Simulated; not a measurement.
Isolated molecules relaxed with PBE0-D4/def2-TZVP; ΔE leaves out vibrations. CBS: MP2 limit from def2 TZ/QZ plus the TZ coupled-cluster correction, frozen cores. Functionals use def2-TZVPP. One conformer a species, not always the lowest.

Reaction (substitution at a C–N bond): `C[NH][Al]([Cl])[Cl]` + `CCS` → `CCSC` + `[NH2][Al]([Cl])[Cl]`

`C[NH][Al]([Cl])[Cl]`:

Z-matrix (Å, degrees):
```
C
N 1 1.449
H 1 1.095 2 112.0
H 1 1.092 2 109.9 3 -119.2
H 1 1.095 2 112.0 3 121.5
Al 2 1.748 1 128.6 3 119.4
H 2 1.009 1 112.6 3 -60.6
Cl 6 2.083 2 119.8 1 -179.9
Cl 6 2.084 2 120.0 1 0.1
```

`CCS`:

Cartesian coordinates in Å:
```
C -0.382 0.683 -0.562
C 0.606 -0.055 0.317
S 0.333 -1.845 0.398
H -0.376 0.282 -1.577
H -0.135 1.748 -0.608
H -1.398 0.592 -0.172
H 1.622 0.041 -0.076
H 0.619 0.350 1.331
H -0.890 -1.795 0.950
```

`CCSC`:

Cartesian coordinates in Å:
```
C 0.636 1.392 0.026
C -0.229 0.575 -0.912
S -1.471 -0.452 -0.098
C -0.420 -1.672 0.701
H 1.230 0.753 0.683
H 1.332 2.017 -0.541
H 0.022 2.041 0.654
H 0.380 -0.064 -1.558
H -0.808 1.229 -1.569
H 0.205 -2.189 -0.030
H 0.207 -1.229 1.476
H -1.083 -2.400 1.168
```

`[NH2][Al]([Cl])[Cl]`:

Cartesian coordinates in Å:
```
N -0.002 1.026 0.102
Al 0.001 -0.712 -0.071
Cl -1.497 -1.653 -1.169
Cl 1.502 -1.846 0.821
H -0.693 1.637 -0.300
H 0.689 1.547 0.617
```

```
             level  ΔE (kcal/mol)
           PBE0-D4           -8.8
          BHLYP-D4           -8.2
            revPBE           -8.5
           r2SCANh           -9.2
  CCSD(T)/def2-SVP           -4.1
   CCSD/def2-TZVPP           -8.0
CCSD(T)/def2-TZVPP           -8.3
    CCSD/CBS(def2)           -9.0
```

(1) What does CCSD(T)/CBS give? (Estimate.)

Largest T1 diagnostic among the species: 0.009.

Results:

(1) The calculation gave: -9.2 kcal/mol. The listed levels differ from it by 0.4, 1.0, 0.7, 0.0, 5.1, 1.2, 0.9, 0.2 kcal/mol.

At CCSD(T), def2-SVP lies +5.1 kcal/mol from the extrapolated value and def2-TZVPP +1.0 kcal/mol. Leaving LDA and LC-ωPBE aside and taking each functional with its dispersion term where it has one, the values, not all of them listed here, spread over 1.2 kcal/mol, from r2SCAN-D4 to CAM-B3LYP-D4. In def2-TZVPP, CCSD(T) changes the Hartree–Fock value by −0.9 kcal/mol (the triples alone add −0.3 kcal/mol) and MP2 changes it by −2.1 kcal/mol.

CCSD(T)/CBS has its own doubt, a few kJ/mol and more with outer-core shells, so smaller differences from it don't rank the levels.

Wall times of runs on species here (6 to 12 atoms): CCSD(T)/def2-SVP single point (4 runs), 1.1 to 2.6 s each; BHLYP-D4/def2-TZVPP single point (4 runs), 1.5 to 3.4 s each; PBE0-D4/def2-TZVPP single point (4 runs), 1.6 to 6 s each; r2SCAN-D4/def2-TZVPP single point (4 runs), 2.3 to 6 s each; PBE0-D4/def2-TZVP relaxation (4 runs), 11 to 23 s each; PBE0-D4/def2-TZVP vibrational analysis (4 runs), 50 s to 2.1 min each. They ran on 2 to 4 threads of various Arm Neoverse and Intel Xeon processors (where recorded). Some hosts were shared, so the times are rough. The program was a development build.
